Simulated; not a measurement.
Values are calculated unless marked as measured or tabulated.
Task: The mean radii <r> (bohr) of the occupied orbitals of an atom or ion are listed with their occupations. Level of theory: scalar-relativistic Kohn-Sham, BLYP, spin-polarised, spherical densities, finite nucleus; Fermi nuclear charge, rms radius of each element as measured or else 0.836 A^(1/3) + 0.57 fm (a radial shooting solver on a logarithmic mesh with Libxc functionals).

orbital  occ.      <r>
1s up       1  0.01143
1s down     1  0.01143
2s up       1  0.04790
2s down     1  0.04790
2p up       3  0.04633
2p down     3  0.04633
3s up       1   0.1241
3s down     1   0.1241
3p up       3   0.1312
3p down     3   0.1312
3d up       5   0.1201
3d down     5   0.1201
4s up       1   0.2658
4s down     1   0.2658
4p up       3   0.2917
4p down     3   0.2917
4d up       5   0.3012
4d down     5   0.3012
4f up       7   0.2897
4f down     7   0.2897
5s up       1   0.5352
5s down     1   0.5352
5p up       3   0.6102
5p down     3   0.6102
5d up       5   0.7018
5d down     5   0.7018
6s up       1    1.174
6s down     1    1.172
6p up       3    1.513
6p down     3    1.506
5f up       7   0.9955
5f down     7   0.9902
7s up       1    3.348
6d up       1    2.992
7p up       1    5.191

Name the element and its charge. Open shells, if any, are filled with parallel spins first.

Result: Z = 103, lawrencium, charge 0: Lr in [Rn] 5f14 6d1 7s1 7p1. The 1s radius gives Z: for a bare nucleus <r> = (2 gamma + 1)/(2Z) with gamma = sqrt(1 - (Z/c)^2), 0.01126 bohr for Z = 103, and screening makes it slightly larger (0.01143 here). The occupations add up to 103, and the charge is Z minus that.

The run behind this took 0.55 s on one thread (processor not recorded).
